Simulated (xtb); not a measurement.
Here is a job for xtb. It sets the SiH2I radical to five unpaired electrons, a highly excited sextet with some levels fractionally occupied; the ground state is a doublet.
```
$ xtb mol.xyz --gfn 2 --chrg 0 --uhf 5 --json

# file mol.xyz
4

Si    -1.84359992     0.03632497     0.38543371
I      0.57775042    -0.01202724    -0.09551073
H     -2.37465293     1.28448625    -0.13593458
H     -2.43572063    -1.15559223    -0.19806885
```

Task: Give the total energy at the level GFN2-xTB (xtb 6.7.1).

Result: -6.0260 Eh

Task: Predict the dipole moment from GFN2-xTB.

Result: 3.05 D
